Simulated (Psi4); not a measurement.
C$_{4}$H$_{12}$Al$_{2}$Cl$_{2}$, singlet, at a GFN2-xTB geometry (such geometries of metal compounds can be far from the true shape); CAM-B3LYP/STO-3G in Psi4 1.11.

Psi4 was given this input:
```
memory 2 GB

molecule mol {
0 1
Al    1.598550   -0.030573    0.004640
Al   -1.613369    0.001555    0.004729
Cl    0.007310    1.527782   -0.003867
C     2.389943   -0.031380    1.827676
H     3.011982   -0.915116    2.000758
H     1.655908   -0.009313    2.641937
H     3.048602    0.828156    1.986199
C     2.391369   -0.040965   -1.817664
H     3.037697   -0.909686   -1.976288
H     3.026068    0.833939   -1.989833
H     1.657377   -0.052052   -2.632178
Cl   -0.022529   -1.556797    0.011291
C    -2.405116    0.017061    1.827479
H    -3.052917   -0.848742    1.996461
H    -3.038505    0.894836    1.988878
H    -1.671458    0.014529    2.642337
C    -2.410442   -0.002960   -1.815679
H    -3.061301   -0.869066   -1.970917
H    -1.680285   -0.017792   -2.633478
H    -3.042230    0.874391   -1.985472
}

set {
  basis sto-3g
  reference rks
  scf_type pk
  puream true
  d_convergence 1e-8
  dft_radial_points 99
  dft_spherical_points 590
}

energy('cam-b3lyp')
print_variables()
```

Question: Predict the main parts of the log of this Psi4 run.

Answer: 
```
   => Loading Basis Set <=

    Name: STO-3G
    Role: ORBITAL
    Keyword: BASIS

         ---------------------------------------------------------
                                   SCF
               by Justin Turney, Rob Parrish, Andy Simmonett
                          and Daniel G. A. Smith
                              RKS Reference
         ---------------------------------------------------------

  ==> Geometry <==

    Molecular point group: c1
    Full point group: C1

    Geometry (in Angstrom), charge = 0, multiplicity = 1:

       Center              X                  Y                   Z               Mass
    ------------   -----------------  -----------------  -----------------  -----------------
         AL           1.606446411896    -0.016041101289     0.000057899868    26.981538530000
         AL          -1.605472588104     0.016086898711     0.000146899868    26.981538530000
         CL           0.015206411896     1.542313898711    -0.008449100132    34.968852682000
         C            2.397839411896    -0.016848101289     1.823093899868    12.000000000000
         H            3.019878411896    -0.900584101289     1.996175899868     1.007825032230
         H            1.663804411896     0.005218898711     2.637354899868     1.007825032230
         H            3.056498411896     0.842687898711     1.981616899868     1.007825032230
         C            2.399265411896    -0.026433101289    -1.822246100132    12.000000000000
         H            3.045593411896    -0.895154101289    -1.980870100132     1.007825032230
         H            3.033964411896     0.848470898711    -1.994415100132     1.007825032230
         H            1.665273411896    -0.037520101289    -2.636760100132     1.007825032230
         CL          -0.014632588104    -1.542265101289     0.006708899868    34.968852682000
         C           -2.397219588104     0.031592898711     1.822896899868    12.000000000000
         H           -3.045020588104    -0.834210101289     1.991878899868     1.007825032230
         H           -3.030608588104     0.909367898711     1.984295899868     1.007825032230
         H           -1.663561588104     0.029060898711     2.637754899868     1.007825032230
         C           -2.402545588104     0.011571898711    -1.820261100132    12.000000000000
         H           -3.053404588104    -0.854534101289    -1.975499100132     1.007825032230
[...]
   @RKS iter   3: -1547.31168001041874   -2.54275e-02   3.46903e-04 ADIIS/DIIS
   @RKS iter   4: -1547.31206080985862   -3.80799e-04   6.78978e-05 DIIS
   @RKS iter   5: -1547.31207620215491   -1.53923e-05   2.75044e-06 DIIS
   @RKS iter   6: -1547.31207625536149   -5.32066e-08   2.25302e-07 DIIS
   @RKS iter   7: -1547.31207625569368   -3.32193e-10   2.09452e-08 DIIS
   @RKS iter   8: -1547.31207625569550   -1.81899e-12   7.26217e-09 DIIS
  Energy and wave function converged.

  ==> Post-Iterations <==

   Electrons on quadrature grid:
      Ntotal   =   95.9999913106 ; deviation = -8.689e-06

    Orbital Energies [Eh]
    ---------------------

    Doubly Occupied:

[...]
    Virtual:

[...]
    Final Occupation by Irrep:
              A
    DOCC [    48 ]
    NA   [    48 ]
    NB   [    48 ]

  @RKS Final Energy: -1547.31207625569550

   => Energetics <=

    Nuclear Repulsion Energy =            732.4913027328693715
    One-Electron Energy =               -3600.9295100419740265
    Two-Electron Energy =                1411.3023688793616657
    DFT Exchange-Correlation Energy =     -90.1762378259525548
    Empirical Dispersion Energy =           0.0000000000000000
    VV10 Nonlocal Energy =                  0.0000000000000000
    Total Energy =                      -1547.3120762556955015

Computation Completed

Properties will be evaluated at   0.000000,   0.000000,   0.000000 [a0]

Properties computed using the SCF density matrix

 Multipole Moments:

 ------------------------------------------------------------------------------------
     Multipole            Electronic (a.u.)      Nuclear  (a.u.)        Total (a.u.)
 ------------------------------------------------------------------------------------

 L = 1.  Multiply by 2.5417464519 to convert [e a0] to [Debye]
 Dipole X            :          0.0177665           -0.0148390            0.0029275
 Dipole Y            :          0.0013670           -0.0015245           -0.0001575
 Dipole Z            :         -0.0140691            0.0139828           -0.0000863
 Magnitude           :                                                    0.0029330

 ------------------------------------------------------------------------------------

  Variable Map:
  ----------------------------------------------------------------------------
[...]
  Array Variable Map:
  ----------------------------------------------------------------------------
[...]
[...]
```
